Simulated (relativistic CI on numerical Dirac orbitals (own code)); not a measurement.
# Bh XC: computed level list

Method of calculation: Dirac-Coulomb-Breit CI, orbitals from a KLI potential per configuration, a model potential for QED, unscaled Slater integrals (own radial code, finite nucleus).

Configuration list (outside the closed core [Ne]): 3s²3p⁶, 3s²3p⁵3d, 3s3p⁶3d, 3s²3p⁵4s, 3s²3p⁵4p, 3s²3p⁵4d, 3s²3p⁵4f, 3s3p⁶4s, 3s3p⁶4p, 3p⁶3d4p, 3s3p⁶4d, 3s²3p⁵5s, 3s3p⁶4f, 3s²3p⁵5p, 3s²3p⁵5d, 3s²3p⁵5f, 3s²3p⁵5g, 3s²3p⁵6s, 3s3p⁶5s, 3s²3p⁵6p, 3s²3p⁵6d, 3s3p⁶5p, 3p⁶3d², 3p⁵3d³, 3p⁵3d²4s, 3p⁵3d²4p, 3p⁵3d²4d, 3p⁵3d²4f, 3p⁶3d4s, 3p⁵3d4s², 3p⁵3d4s4p, 3p⁵3d4s4d, 3p⁵3d4s4f. Double excitations out of closed p, d and f shells are left out; levels of such configurations are missing from the list, as are those of other unlisted configurations, and high levels can miss mixing partners. These lack a partner that the ground configuration has and come out too high: 3s²3p⁵5s, 3s²3p⁵5p, 3s²3p⁵5d, 3s²3p⁵5f, 3s²3p⁵5g.

| No. | Configuration | Term | J | E (eV) | % | Landé g | Lifetime (s) | jj configuration (%) |
| --- | --- | --- | --- | --- | --- | --- | --- | --- |
| 1 | 3s²3p⁶ | ¹S | 0 | 0.00 | 100 |  |  | closed (100) |
| 2 | 3s²3p⁵3d | ³P° | 0 | 387.90 | 100 |  |  | 3p3/2^3 3d3/2 (100) |
| 3 | 3s²3p⁵3d | ³P° | 1 | 408.24 | 59 | 1.077 | 2.60e-11 | 3p3/2^3 3d3/2 (100) |
| 4 | 3s²3p⁵3d | ³F° | 3 | 409.37 | 54 | 1.037 | 1.26e-01 | 3p3/2^3 3d3/2 (100) |
| 5 | 3s²3p⁵3d | ³D° | 2 | 417.57 | 53 | 1.039 | 1.60e-04 | 3p3/2^3 3d3/2 (100) |
| 6 | 3s²3p⁵3d | ³F° | 4 | 827.06 | 100 | 1.221 | 2.48e-09 | 3p3/2^3 3d5/2 (100) |
| 7 | 3s²3p⁵3d | ¹D° | 2 | 837.26 | 47 | 1.182 | 2.29e-09 | 3p3/2^3 3d5/2 (100) |
| 8 | 3s²3p⁵3d | ³D° | 3 | 854.45 | 71 | 1.209 | 2.17e-09 | 3p3/2^3 3d5/2 (100) |
| 9 | 3s²3p⁵3d | ¹P° | 1 | 901.47 | 60 | 1.031 | 1.50e-13 | 3p3/2^3 3d5/2 (99) |
| 10 | 3s²3p⁵3d | ³F° | 2 | 2658.61 | 74 | 0.733 | 9.26e-12 | 3p1/2 3p3/2^4 3d3/2 (100) |
| 11 | 3s²3p⁵3d | ³D° | 1 | 2721.69 | 48 | 0.808 | 9.94e-15 | 3p1/2 3p3/2^4 3d3/2 (100) |
| 12 | 3s3p⁶3d | ³D | 1 | 3061.88 | 100 | 0.472 | 5.96e-15 | 3s 3d3/2 (100) |
| 13 | 3s3p⁶3d | ³D | 2 | 3074.48 | 64 | 1.072 | 5.87e-15 | 3s 3d3/2 (100) |
| 14 | 3s²3p⁵3d | ³P° | 2 | 3092.70 | 47 | 1.261 | 9.14e-12 | 3p1/2 3p3/2^4 3d5/2 (100) |
| 15 | 3s²3p⁵3d | ³F° | 3 | 3100.21 | 44 | 1.080 | 9.12e-12 | 3p1/2 3p3/2^4 3d5/2 (100) |
| 16 | 3s3p⁶3d | ³D | 3 | 3490.63 | 100 | 1.303 | 5.92e-15 | 3s 3d5/2 (100) |
| 17 | 3s3p⁶3d | ¹D | 2 | 3515.29 | 64 | 1.035 | 5.94e-15 | 3s 3d5/2 (100) |
| 18 | 3s²3p⁵4s | ³P° | 2 | 5278.99 | 100 | 1.472 | 1.37e-12 | 3p3/2^3 4s (100) |
| 19 | 3s²3p⁵4s | ¹P° | 1 | 5285.94 | 66 | 1.134 | 4.36e-15 | 3p3/2^3 4s (100) |
| 20 | 3s²3p⁵4p | ³P | 1 | 5432.69 | 50 | 1.474 | 7.68e-15 | 3p3/2^3 4p1/2 (100) |
| 21 | 3s²3p⁵4p | ³D | 2 | 5434.72 | 50 | 1.137 | 7.68e-15 | 3p3/2^3 4p1/2 (100) |
| 22 | 3p⁶3d² | ³F | 2 | 6150.33 | 69 | 0.760 |  | 3d3/2^2 (100) |
| 23 | 3p⁶3d² | ³P | 0 | 6193.08 | 63 |  |  | 3d3/2^2 (100) |
| 24 | 3s²3p⁵4p | ³D | 3 | 6313.43 | 100 | 1.310 | 1.33e-14 | 3p3/2^3 4p3/2 (100) |
| 25 | 3s²3p⁵4p | ¹P | 1 | 6313.48 | 56 | 1.306 | 1.34e-14 | 3p3/2^3 4p3/2 (100) |
| 26 | 3s²3p⁵4p | ³P | 2 | 6323.53 | 67 | 1.310 | 1.29e-14 | 3p3/2^3 4p3/2 (100) |
| 27 | 3s²3p⁵4p | ¹S | 0 | 6358.28 | 65 |  | 1.43e-14 | 3p3/2^3 4p3/2 (100) |
| 28 | 3s²3p⁵4d | ³P° | 0 | 6492.48 | 100 |  | 5.39e-14 | 3p3/2^3 4d3/2 (100) |
| 29 | 3s²3p⁵4d | ³P° | 1 | 6500.47 | 57 | 1.068 | 8.14e-15 | 3p3/2^3 4d3/2 (100) |
| 30 | 3s²3p⁵4d | ³F° | 3 | 6500.86 | 53 | 1.042 | 5.24e-14 | 3p3/2^3 4d3/2 (100) |
| 31 | 3s²3p⁵4d | ³D° | 2 | 6507.55 | 54 | 1.047 | 5.12e-14 | 3p3/2^3 4d3/2 (100) |
| 32 | 3p⁵3d³ | ³D° | 2 | 6544.51 | 28 | 1.048 |  | 3p3/2^3 3d3/2^3 (100) |
| 33 | 3p⁵3d³ | ³P° | 1 | 6557.32 | 25 | 1.024 |  | 3p3/2^3 3d3/2^3 (99) |
| 34 | 3p⁵3d³ | ³F° | 3 | 6559.58 | 26 | 1.035 |  | 3p3/2^3 3d3/2^3 (100) |
| 35 | 3p⁵3d³ | ³P° | 0 | 6560.79 | 53 |  |  | 3p3/2^3 3d3/2^3 (100) |
| 36 | 3p⁶3d² | ³F | 3 | 6573.35 | 100 | 1.054 |  | 3d3/2 3d5/2 (100) |
| 37 | 3p⁶3d² | ³P | 2 | 6590.85 | 50 | 1.142 |  | 3d3/2 3d5/2 (100) |
| 38 | 3p⁶3d² | ¹G | 4 | 6594.98 | 77 | 1.027 |  | 3d3/2 3d5/2 (100) |
| 39 | 3p⁶3d² | ³P | 1 | 6601.27 | 100 | 1.474 |  | 3d3/2 3d5/2 (100) |
| 40 | 3s²3p⁵4d | ³F° | 4 | 6671.72 | 100 | 1.229 | 5.86e-13 | 3p3/2^3 4d5/2 (100) |
| 41 | 3s²3p⁵4d | ¹D° | 2 | 6676.28 | 47 | 1.192 | 5.70e-13 | 3p3/2^3 4d5/2 (100) |
| 42 | 3s²3p⁵4d | ¹P° | 1 | 6676.61 | 61 | 1.074 | 9.62e-16 | 3p3/2^3 4d5/2 (100) |
| 43 | 3s²3p⁵4d | ³D° | 3 | 6682.09 | 71 | 1.220 | 5.71e-13 | 3p3/2^3 4d5/2 (100) |
| 44 | 3s²3p⁵4f | ³D | 1 | 6810.66 | 100 | 0.496 | 8.71e-16 | 3p3/2^3 4f5/2 (100) |
| 45 | 3s²3p⁵4f | ³G | 4 | 6820.37 | 54 | 1.016 | 9.02e-16 | 3p3/2^3 4f5/2 (100) |

Energies count from the lowest computed level; ° marks odd parity; lifetimes are radiative, by E1, M1, E2, M2, E3 decay to levels of this space only; some are left blank where a channel outside the calculation adds to the decay or the decay crosses a small, uncertain gap. Filled j subshells are mostly left out of the jj labels.

The mean weight of the leading LS term, summed over parents, in these 45 levels is 67 %, and that of the leading jj configuration (from the same eigenvectors) 100 %, so jj coupling describes them better and the LS labels are nominal.

At this charge energies of transitions that change n are usually good to better than 1 %, and those within a shell (Δn = 0) to a few per cent.

LS names give the leading component of a level, which can be under half, so a name can repeat, a term be missing and a line seem to break the LS rules.

Timing: the run behind this took 3.1 s (wall time) on one thread of AMD EPYC 9R45 (Zen 5). The host was shared with other jobs, which can slow a run.
